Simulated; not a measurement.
Coulomb parameter of the 5f shell of the americium ion Am2+ in the model configuration [Rn] 5f6 7s1, as a second difference U = [E(n + 1) + E(n - 1) - 2 E(n)] / (1)^2 with all orbitals relaxed. "Bare": the charge of the atom changes with n. "Screened": the 7s shell takes up the change at fixed total charge, which measures U(5f,5f) + U(7s,7s) - 2 U(5f,7s). Method: Dirac Kohn-Sham, PBE, spin-unpolarised, spherical densities, finite nucleus; open shells are shared between the two j in proportion to 2j + 1; Fermi nuclear charge, rms radius 5.9048 fm; computed with a radial shooting solver on a logarithmic mesh with Libxc functionals.

case         configuration  E - E(n) (eV)
start         [Rn] 5f6 7s1          0.000
bare +1       [Rn] 5f7 7s1        -14.692
bare -1       [Rn] 5f5 7s1         28.020
screened +1       [Rn] 5f7         -2.823
screened -1   [Rn] 5f5 7s2          6.643

U(bare) = 13.329 eV, U(screened by 7s) = 3.820 eV.

Run times: 5 timed runs behind this took 0.14 s of wall time each, on one thread (processor not recorded).
